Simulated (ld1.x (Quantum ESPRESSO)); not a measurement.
**Po (Z = 84) TM: all-electron and pseudo phase curves**

* Element: Po
* Generator: ld1.x (Quantum ESPRESSO) 7.5
* Type: norm-conserving Troullier–Martins (Kleinman–Bylander form)
* Functional: PBE
* Relativity: scalar-relativistic
* Frozen core: [Xe] 4f14
* Valence charge: 16
* Reference configuration: 5d10 6s2 6p4
* Partial waves: 6p (bound): rc 2.50 bohr; 5d (bound): rc 1.60 bohr; 6s (bound): rc 1.45 bohr
* Local potential: the s channel
* Core correction: none

The phase is arctan(r·u′/u) with u = r·R(r), unwrapped; energies in Ry, scanned from -4 to 5 Ry. A pole is an energy at which the radial function vanishes at the test radius. The pseudo phase is shifted by a multiple of π to meet the all-electron one at the reference energy, and phase errors are pseudo minus all-electron; the curves can meet again beyond the range given. Levels narrower than the energy grid can be missing from the lists of poles.

Problem. For each channel, where are the poles, and over which energies does the pseudopotential scatter like the atom?

Solution.

```json
{"channel": "s", "radius (bohr)": "2.69", "reference energy (Ry)": "-1.24", "poles, all-electron": "-0.39", "poles, pseudo": "-0.42, 2.19", "unbroken range about the reference energy with phases within 0.05 rad": "below 0.7", "phase error 1 Ry above the reference energy (rad)": "-0.009"}
{"channel": "p", "radius (bohr)": "2.69", "reference energy (Ry)": "-0.41", "poles, all-electron": "1.31", "poles, pseudo": "1.27", "unbroken range about the reference energy with phases within 0.05 rad": "below 3.4", "phase error 1 Ry above the reference energy (rad)": "-0.003"}
{"channel": "d", "radius (bohr)": "2.69", "reference energy (Ry)": "-2.44", "poles, all-electron": "-2.38, 3.97", "poles, pseudo": "-2.38, 4.43", "unbroken range about the reference energy with phases within 0.05 rad": "below 0.5", "phase error 1 Ry above the reference energy (rad)": "+0.002"}
```

Phases in the d channel:

```tsv
E (Ry)	all-electron	pseudo
-4.00	1.373	1.373
-3.76	1.364	1.364
-3.52	1.353	1.354
-3.28	1.339	1.339
-3.04	1.317	1.317
-2.80	1.270	1.270
-2.56	0.949	0.950
-2.32	-1.648	-1.648
-2.08	-1.747	-1.746
-1.84	-1.784	-1.782
-1.60	-1.809	-1.808
-1.36	-1.833	-1.831
-1.12	-1.858	-1.855
-0.88	-1.886	-1.882
-0.64	-1.919	-1.914
-0.40	-1.961	-1.953
-0.16	-2.015	-2.004
0.08	-2.090	-2.071
0.32	-2.199	-2.168
0.56	-2.369	-2.313
0.80	-2.651	-2.545
1.04	-3.094	-2.915
1.28	-3.604	-3.399
1.52	-3.984	-3.826
1.76	-4.215	-4.106
2.00	-4.358	-4.279
2.24	-4.452	-4.391
2.48	-4.519	-4.469
2.72	-4.568	-4.526
2.96	-4.607	-4.569
3.20	-4.638	-4.603
3.44	-4.665	-4.631
3.68	-4.688	-4.655
3.92	-4.708	-4.676
4.16	-4.727	-4.694
4.40	-4.745	-4.710
4.64	-4.762	-4.726
4.88	-4.779	-4.740
```

Timing: the calculation behind this took 2.2 s of wall time on one thread (processor not recorded).
